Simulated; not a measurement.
`Cl[SiH2]C[SiH2]Cl` + `[NH2][AlH2]` → `[AlH2][NH][SiH2]Cl` + `C[SiH2]Cl` at 700 K and 1 bar (ligand exchange at the Si–C bond).

Computed with an electronic-structure code on PBE0-D4/def2-TZVP structures; ΔE is electronic, products minus reactants. CCSD(T)/CBS adds triple-zeta CCSD(T) − MP2 to the extrapolated MP2 energy (def2 sets, frozen cores). This one scheme is used for every species. One conformer a species, not always the lowest.

| species | CCSD(T)/CBS energy (Eh) | H − E (kJ/mol) | S (J/(mol·K)) |
| --- | --- | --- | --- |
| `Cl[SiH2]C[SiH2]Cl` | -1539.49372 | 259.1 | 519.7 |
| `[NH2][AlH2]` | -299.14566 | 147.5 | 319.0 |
| `[AlH2][NH][SiH2]Cl` | -1048.68684 | 203.7 | 459.4 |
| `C[SiH2]Cl` | -789.97638 | 201.9 | 383.2 |

H − E and S are ideal-gas, rigid-rotor, harmonic terms from PBE0-D4/def2-TZVP, for one conformer and one mirror image of each species. 1 Eh = 2625.50 kJ/mol, R = 8.31446 J/(mol·K).

Task: By hand: ΔE, ΔH, ΔS and ΔG.

Result: ΔE = (-1048.68684) + (-789.97638) − (-1539.49372) − (-299.14566) = -0.02384 Eh = -62.6 kJ/mol. Δ(H − E) = 203.7 + 201.9 − 259.1 − 147.5 = -1.0, so ΔH = -63.6 kJ/mol. ΔS = 459.4 + 383.2 − 519.7 − 319.0 = 3.9 J/(mol·K). ΔG = -63.6 − 700 × (3.9)/1000 = -66.3 kJ/mol.

Task: By hand: the equilibrium constant, and the temperature at which ΔG would vanish if ΔH and ΔS stayed fixed.

Result: log₁₀ K = −ΔG/(RT ln 10) = 4.9. ΔH and −TΔS have one sign here, so there is no such temperature.

The number of gas molecules stays the same, so ΔS is small and ΔH decides. A doubt of 5 kJ/mol in ΔE shifts log₁₀ K by 0.4 here. Other conformers and mirror images would add mixing entropy, several J/(mol·K) or more a flexible species. Modes under 60 cm⁻¹, often nearly free rotors, make the harmonic entropy too high. These are equilibria of isolated gas molecules and say nothing of rates. Largest T1 diagnostic: 0.011 (customary marks: 0.02 for closed shells, 0.045 for open ones).

ΔS is within the doubt of such terms, so its sign, and with it that verdict, could turn.

Wall-clock times of runs on species here (6 to 11 atoms): PBE0-D4/def2-TZVP relaxation (4 runs), 10 to 37 s each on 2 threads, plus one NVIDIA H100 GPU for one of the runs; PBE0-D4/def2-TZVP vibrational analysis (4 runs), 46 s to 2.3 min each on 2 threads, plus one NVIDIA H100 GPU for one of the runs. The processor was Arm Neoverse V2 (where recorded). Some hosts and some GPUs were shared, so the times are rough. The program was a development build.
